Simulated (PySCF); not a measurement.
## Spin-rotation constants: `[O+]#[C-]->[Ga]([Cl])([Cl])[Cl]`, CCl₃GaO

Geometry:
```tsv
atom	x (Å)	y (Å)	z (Å)
Ga1	-0.102	0.211	-0.804
C2	-0.041	0.026	1.476
O3	0.331	-0.672	2.267
Cl4	1.996	0.158	-0.651
Cl5	-1.035	1.889	-1.581
Cl6	-1.148	-1.613	-0.707
```

Computed with PySCF, GIAO LDA/def2-SVP magnetisability, rotational g tensor and spin-rotation constants, non-relativistic, gas phase. Geometry: GFN2-xTB.

The calculation is non-relativistic, which matters for the atoms heavier than Zn.

Give the nuclear spin-rotation constants along the inertial axes (H = +C I·J) beside the isotropic shieldings.

Rotational constants 1.4832, 1.1460, 0.9094 GHz. A star marks the isotopologue with that one atom substituted, in its own axes.
| atom | isotope | Caa (kHz) | Cbb (kHz) | Ccc (kHz) | mean (kHz) | σ (ppm) |
| --- | --- | --- | --- | --- | --- | --- |
| Ga1 | 69Ga | 2.291 | 1.773 | 1.743 | 1.936 | 1494.6 |
| Cl4 | 35Cl | 0.426 | 0.209 | 0.209 | 0.281 | 751.4 |
| Cl5 | 35Cl | 0.158 | 0.263 | 0.149 | 0.190 | 863.5 |
| Cl6 | 35Cl | 0.427 | 0.211 | 0.209 | 0.282 | 750.4 |
| C2 | 13C* | 0.049 | 0.601 | 0.480 | 0.377 | 20.9 |
| O3 | 17O* | -0.196 | -0.549 | -0.432 | -0.392 | -52.4 |

For the geometry as given, no vibrational averaging.

Cost: the PySCF run behind this (6 atoms in its input) needed 18 s on one thread of Arm Neoverse N1, with a peak memory of 0.49 GiB. The host was shared with other jobs.
